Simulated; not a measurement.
```yaml
crystal:
  periodic: [false, false, false]
  atoms:
    - {symbol: As, position_ang: [-4.092851, -1.800894, -1.064416]}
    - {symbol: Si, position_ang: [-2.762714, 2.384376, -0.461632]}
    - {symbol: Si, position_ang: [-1.672511, -0.503525, -3.887891]}
    - {symbol: Si, position_ang: [-0.740009, -3.655465, -1.918464]}
    - {symbol: Si, position_ang: [-1.172521, -0.661566, 0.440068]}
    - {symbol: Si, position_ang: [1.783476, -3.610226, 0.889085]}
    - {symbol: Si, position_ang: [1.643025, -0.821221, -1.762447]}
    - {symbol: Si, position_ang: [1.565013, -0.906783, 3.519310]}
    - {symbol: Si, position_ang: [-0.749111, 2.480618, -1.695599]}
    - {symbol: Si, position_ang: [-0.584092, 4.738715, 1.224168]}
    - {symbol: Si, position_ang: [1.848865, 1.799496, 1.026241]}
    - {symbol: Si, position_ang: [-1.230006, 1.677456, 3.244124]}
    - {symbol: Si, position_ang: [4.447598, -0.928626, 0.895649]}
    - {symbol: Si, position_ang: [-2.525575, -2.401202, -2.792356]}
    - {symbol: Si, position_ang: [-2.262756, 3.150866, 1.721731]}
    - {symbol: Si, position_ang: [0.117048, 0.623127, -2.844278]}
    - {symbol: Si, position_ang: [0.368845, -2.243548, -0.399261]}
    - {symbol: Si, position_ang: [0.273680, 0.361096, 2.012286]}
    - {symbol: Si, position_ang: [3.077929, -2.239402, 2.296212]}
    - {symbol: Si, position_ang: [3.116054, 0.473319, -0.450158]}
    - {symbol: Si, position_ang: [0.795866, 3.486688, -0.219521]}
    - {symbol: H, position_ang: [-5.111441, -2.852832, -1.595761]}
    - {symbol: H, position_ang: [-3.521486, -2.839992, -0.080810]}
    - {symbol: H, position_ang: [-3.634128, 1.169881, -0.599148]}
    - {symbol: H, position_ang: [-3.565978, 3.560410, -1.008679]}
    - {symbol: H, position_ang: [-2.786206, 0.485329, -4.165413]}
    - {symbol: H, position_ang: [-1.189403, -0.978570, -5.245404]}
    - {symbol: H, position_ang: [-1.312469, -4.879045, -1.234404]}
    - {symbol: H, position_ang: [0.145525, -4.160384, -3.039353]}
    - {symbol: H, position_ang: [-1.866747, -1.519657, 1.511198]}
    - {symbol: H, position_ang: [0.954818, -4.547803, 1.740028]}
    - {symbol: H, position_ang: [2.695117, -4.485028, 0.051555]}
    - {symbol: H, position_ang: [2.450656, -1.512934, -2.842419]}
    - {symbol: H, position_ang: [0.692219, -1.837387, 4.333666]}
    - {symbol: H, position_ang: [2.330409, -0.053410, 4.510863]}
    - {symbol: H, position_ang: [-0.984352, 3.516951, -2.783895]}
    - {symbol: H, position_ang: [-1.145657, 5.956731, 0.524849]}
    - {symbol: H, position_ang: [0.140708, 5.221856, 2.459008]}
    - {symbol: H, position_ang: [2.774954, 2.421466, 2.051612]}
    - {symbol: H, position_ang: [-2.267179, 0.791648, 3.898559]}
    - {symbol: H, position_ang: [-0.617985, 2.518566, 4.345830]}
    - {symbol: H, position_ang: [5.311539, -1.843052, 0.053279]}
    - {symbol: h, position_ang: [5.394136, -0.084917, 1.722667]}
    - {symbol: H, position_ang: [-3.281002, -3.189119, -3.845860]}
    - {symbol: H, position_ang: [-3.475292, 3.828299, 2.326430]}
    - {symbol: H, position_ang: [0.888027, 1.271887, -3.984686]}
    - {symbol: H, position_ang: [3.969110, -3.056535, 3.212258]}
    - {symbol: H, position_ang: [4.013534, 1.326151, -1.324498]}
    - {symbol: H, position_ang: [1.812920, 4.327792, -0.959725]}
basis:
  gaussian: {orbitals: "6-31G*", fitting: {mean_field: def2-universal-jkfit}}
total_charge: -1
hamiltonian: {xc: {name: B97M-V}}
output: {forces: true}
```

```sh
$ dft run in.yaml --threads 2 --pin off --events-out ev --progress --plain --max-ram 20480MiB --backend cuda --devices 0, --max-vram 18GiB
```

Output, abridged:

```
Error: YAML parse error: error: line 46 column 16: `h` is not an element symbol (H … Og, case-exact)
44 |     - {symbol: H, position_ang: [-0.617985, 2.518566, 4.345830]}
45 |     - {symbol: H, position_ang: [5.311539, -1.843052, 0.053279]}
46 |     - {symbol: h, position_ang: [5.394136, -0.084917, 1.722667]}
47 |     - {symbol: H, position_ang: [-3.281002, -3.189119, -3.845860]}
48 |     - {symbol: H, position_ang: [-3.475292, 3.828299, 2.326430]}
```

In this input an element symbol is wrong. The input was rejected before any iteration.

Cost: the run behind this (49 atoms in its input) lasted 0.05 s of wall time on one NVIDIA H100 GPU, with 2 threads of AMD EPYC 7R13. The host and GPU were shared with other jobs. The program was a development build.
